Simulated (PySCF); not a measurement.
CHOS (SMILES O=C=[SH+]), charge +1, singlet, at a GFN2-xTB geometry; M062X/def2-SVP, C-PCM(n-hexane) in PySCF.

The PySCF input:
```python
from pyscf import gto, scf, dft, solvent

mol = gto.M(
    atom='''
O    -0.34180530    0.10102109   -1.68704513
C    -0.13121664    0.04098022   -0.58326032
S     0.27585043   -0.09473859    0.97470948
H    -0.89186473    0.46176743    1.40057134
''',
    basis='def2-svp',
    charge=1,
    verbose=4,
)

mf = dft.RKS(mol)
mf.xc = 'm062x'
mf = mf.PCM()
mf.with_solvent.method = 'C-PCM'
mf.with_solvent.eps = 1.8819
mf.kernel()
mf.analyze()
```

It wrote (shortened):

```
PySCF version 2.14.0

[INPUT] verbose = 4
[INPUT] num. atoms = 4
[INPUT] num. electrons = 30
[INPUT] charge = 1
[INPUT] spin (= nelec alpha-beta = 2S) = 0
[INPUT] symmetry False subgroup None
[INPUT] Mole.unit = angstrom
[INPUT] Symbol           X                Y                Z      unit          X                Y                Z       unit  Magmom
[...]
nuclear repulsion = 87.7583893198342
number of shells = 23
number of NR pGTOs = 91
number of NR cGTOs = 51
basis = def2-svp
ecp = {}

******** <class 'pyscf.solvent._attach_solvent.PCMRKS'> ********
method = PCMRKS
initial guess = minao
damping factor = 0
level_shift factor = 0
DIIS = <class 'pyscf.scf.diis.CDIIS'>
diis_start_cycle = 1
diis_space = 8
diis_damp = 0
SCF conv_tol = 1e-09
SCF conv_tol_grad = None
SCF max_cycles = 50
direct_scf = True
direct_scf_tol = 1e-13
XC library pyscf.dft.libxc version 7.1.2
    S. Lehtola, C. Steigemann, M. J. T. Oliveira, and M. A. L. Marques,  SoftwareX 7, 1–5 (2018)
XC functionals = m062x
    Y. Zhao and D. G. Truhlar,  Theor. Chem. Acc. 120, 215 (2008)
    Y. Zhao and D. G. Truhlar,  Theor. Chem. Acc. 120, 215 (2008)
radial grids:
    Treutler-Ahlrichs [JCP 102, 346 (1995); DOI:10.1063/1.469408] (M4) radial grids

becke partition: Becke, JCP 88, 2547 (1988); DOI:10.1063/1.454033
pruning grids: <function nwchem_prune>
grids dens level: 3
symmetrized grids: False
atomic radii adjust function: <function treutler_atomic_radii_adjust>
small_rho_cutoff = 0
******** <class 'pyscf.solvent.pcm.PCM'> (In testing) ********

WARN: PCM is an experimental feature. It is still in testing.
Features and APIs may be changed in the future.

lebedev_order = 29 (302 grids per sphere)
eps = 1.8819
frozen = False
Set gradient conv threshold to 3.16228e-05
Initial guess from minao.
tot grids = 56888
PCM E_diel = -0.000105711945671437
Solvent Energy = -0.000105711945671437
init E= -512.382809108082
[...]
PCM E_diel = -0.0616141024748137
Solvent Energy = -0.0616141024748137
cycle= 1 E= -511.422903413182  delta_E= 0.96  |g|= 0.725  |ddm|= 2.32
[...]
PCM E_diel = -0.0506442656947484
Solvent Energy = -0.0506442656947484
cycle= 2 E= -511.207058588029  delta_E= 0.216  |g|= 1.36  |ddm|=  1.3
[...]
PCM E_diel = -0.0528084593372432
Solvent Energy = -0.0528084593372432
cycle= 3 E= -511.553018216639  delta_E= -0.346  |g|= 0.0956  |ddm|= 0.787
[...]
PCM E_diel = -0.0526258536682903
Solvent Energy = -0.0526258536682903
cycle= 4 E= -511.555013561668  delta_E= -0.002  |g|= 0.0403  |ddm|= 0.122
[...]
PCM E_diel = -0.0527306090089959
Solvent Energy = -0.0527306090089959
cycle= 5 E= -511.555404203388  delta_E= -0.000391  |g|= 0.00916  |ddm|= 0.0476
[...]
PCM E_diel = -0.0527287951205166
Solvent Energy = -0.0527287951205166
cycle= 6 E= -511.555427487241  delta_E= -2.33e-05  |g|= 0.00229  |ddm|= 0.0115
[...]
PCM E_diel = -0.0527377334464995
Solvent Energy = -0.0527377334464995
cycle= 7 E= -511.555429455932  delta_E= -1.97e-06  |g|= 0.000361  |ddm|= 0.00355
[...]
PCM E_diel = -0.0527388273557403
Solvent Energy = -0.0527388273557403
cycle= 8 E= -511.555429546606  delta_E= -9.07e-08  |g|= 0.000115  |ddm|= 0.000731
[...]
PCM E_diel = -0.0527382424820846
Solvent Energy = -0.0527382424820846
cycle= 9 E= -511.555429557026  delta_E= -1.04e-08  |g|= 3.41e-05  |ddm|= 0.000245
[...]
PCM E_diel = -0.0527383132935302
Solvent Energy = -0.0527383132935302
cycle= 10 E= -511.555429557952  delta_E= -9.26e-10  |g|= 6.8e-06  |ddm|= 8.38e-05
[...]
PCM E_diel = -0.0527382810520253
Solvent Energy = -0.0527382810520253
Extra cycle  E= -511.55542955798  delta_E= -2.8e-11  |g|= 3.16e-06  |ddm|= 1.24e-05
converged SCF energy = -511.55542955798
**** SCF Summaries ****
Total Energy =                        -511.555429557979835
Nuclear Repulsion Energy =              87.758389319834180
One-electron Energy =                 -868.751059019010654
Two-electron Energy =                  269.489978422248669
Two-electron Coulomb Energy =          309.108284549232792
DFT Exchange-Correlation Energy =      -39.618306126984102
HOMO-LUMO gap [eV] =                     9.339871854283238
**** MO energy ****
[...]
 ** Mulliken pop on meta-lowdin orthogonal AOs  **
 ** Mulliken pop  **
 ** Mulliken atomic charges  **
charge of    0O =     -0.02278
charge of    1C =      0.42224
charge of    2S =      0.38529
charge of    3H =      0.21525

WARN: System has nonzero charge 1; the dipole moment is origin-dependent.
Location of origin: [0. 0. 0.]

Dipole moment(X, Y, Z, Debye): -0.98530,  0.53163,  2.17033
```
